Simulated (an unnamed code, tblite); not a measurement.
Complexes of Ti with 0 d electrons: gap (eV) at several levels, gas phase, relaxed structures; the unnamed code, xTB through tblite. Core potentials for I in the def2 sets, no spin–orbit coupling. Names give formal oxidation states. The structures are stationary points that may keep the symmetry of their start.

| species | state | geometry | GFN2-xTB | PBE-D4/def2-SVP | PBE-D4/def2-TZVP | r2SCAN-D4/def2-TZVP | PBE0-D4/def2-SVP | PBE0-D4/def2-TZVP |
| --- | --- | --- | --- | --- | --- | --- | --- | --- |
| TiCp2(CO3) (C11H10O3Ti) | singlet | r2SCAN-D4/def2-SVP | 1.41 | 1.60 | 1.74 | 2.06 | 3.90 | 3.95 |
| Ti(SMe)F3 (CH3F3STi) | singlet | PBE0-D4/def2-SVP | 2.06 | 2.79 | 2.81 | 3.14 | 4.89 | 4.98 |
| TiCp(OEt)3 (C11H20O3Ti) | singlet | PBE-D4/def2-SVP | 2.89 | 3.58 | 3.61 | 3.93 | 5.76 | 5.82 |
| Ti(C5H4I)Cl3 (C5H4Cl3ITi) | singlet | PBE-D4/def2-SVP | 1.83 | 2.48 | 2.48 | 2.73 | 4.34 | 4.40 |
| Ti(OH)2Cl2 (TiCl2O2H2) | singlet | r2SCAN-D4/def2-SVP | 3.18 | 3.84 | 3.91 | 4.31 | 6.06 | 6.20 |
| cis-TiMe2(acac)2 (C12H20O4Ti) | singlet | PBE-D4/def2-SVP | 1.21 | 2.40 | 2.39 | 2.77 | 4.63 | 4.61 |

Over the 6 species that have every level, the mean is 2.10 at GFN2-xTB, 2.78 at PBE-D4/def2-SVP, 2.82 at PBE-D4/def2-TZVP, 3.16 at r2SCAN-D4/def2-TZVP, 4.93 at PBE0-D4/def2-SVP, 4.99 at PBE0-D4/def2-TZVP. Orbital gaps grow with the share of exact exchange and aren't one observable across functionals.
